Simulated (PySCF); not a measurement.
Relativistic effects on the NMR shieldings of Ag(PMe3)Cl, C₃H₉AgClP

Geometry:
```
atom   x (Å)   y (Å)   z (Å)
 Ag1   0.015  -0.011  -2.577
  P2   0.002  -0.008  -0.235
  C3   1.274  -1.060   0.550
  C4   0.270   1.629   0.533
  C5  -1.558  -0.586   0.523
  H6   1.202  -1.025   1.648
  H7   2.272  -0.718   0.238
  H8   1.149  -2.097   0.208
  H9   1.236   2.033   0.196
 H10  -0.519   2.320   0.202
 H11   0.266   1.564   1.632
 H12  -2.384   0.059   0.189
 H13  -1.769  -1.610   0.186
 H14  -1.501  -0.567   1.623
Cl15   0.012  -0.001  -4.872
```

Calculated values (PySCF integrals, density fitting): GIAO shieldings, PBE0/pcSseg-1 (x2c-TZVPall-2c with s functions decontracted on Ag, pcSseg-1 with s functions decontracted on Cl, pcSseg-1 with s functions decontracted on P), isolated molecule, finite nuclei, structure from PBE0-D3(BJ)/def2-SVP.

Equivalent atoms are averaged.

Isotropic shieldings, scalar-relativistic X2C:
| atoms | σ (ppm) |
| --- | --- |
| Ag1 | 3306 |
| Cl15 | 1037.4 |
| P2 | 382.8 |
| C3/C4/C5 | 166.7 |
| H6/H7/H8/H9/H10/H11/H12/H13/H14 | 29.97 |

Task: Give the shieldings of the two-component calculation and the changes.

Result: 
```
                          atoms  place against the nearest atom past Zn  spin change  σ, full (ppm)
                            Ag1                                  itself         +707           4013
                           Cl15                                  bonded        +26.7         1064.1
                             P2                                  bonded         +9.8          392.6
                       C3/C4/C5                            2 bonds away         +0.9          167.6
H6/H7/H8/H9/H10/H11/H12/H13/H14                            3 bonds away        -0.02          29.96
```

Spin change: spin–orbit X2C less spin-free X2C; at a heavy nucleus it also holds the spin-dependent field terms, which shield all compounds of the element alike (a few ppm at F already). Among H and C the largest spin change is at C3/C4/C5 (2 bonds away): shielded by 0.9 ppm, so its chemical shift falls against a spin-free estimate.

Task: How much does spin–orbit coupling lower the total energy, and what happens to the HOMO–LUMO gap?

Result: With screened-nuclear spin–orbit coupling the energy falls by 15.0 eV, nearly all of it in the cores of the heavy atoms; the gap goes from 6.37 to 6.29 eV.

Time and hardware: of two timed runs behind this (inputs of 15 atoms), the shorter needed 87 s of wall time and the longer 5.5 min, on one thread of Arm Neoverse V2. The hosts were shared, so the times are rough.
